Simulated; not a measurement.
Results at the PBE0-D4/def2-TZVP geometry: size of the dipole moment (ωB97M-V/def2-TZVPP) 1.88 D; HOMO–LUMO gap (ωB97M-V/def2-TZVPP) 10.05 eV; HOMO energy (PBE0/def2-TZVPP) -7.32 eV.

Each molecule was computed in one conformer, which needn't be the lowest.

(1) Which molecule gave them?
A. `F[SiH]1C[SiH2]O1`
B. `O=C[SiH2][SiH2]F`
C. `FC1O[SiH2][SiH2]1`
D. `[SiH3]O[SiH2]BS`

Answers

(1) B. The others give `[SiH3]O[SiH2]BS`: 0.54, 10.36, -8.05; `F[SiH]1C[SiH2]O1`: 2.18, 12.06, -8.46; `FC1O[SiH2][SiH2]1`: 2.29, 11.12, -7.87.

Wall time of a run on species here: PBE0-D4/def2-TZVP vibrational analysis, 3.4 min. It ran on 4 threads of Arm Neoverse V1. Shared host; development build.
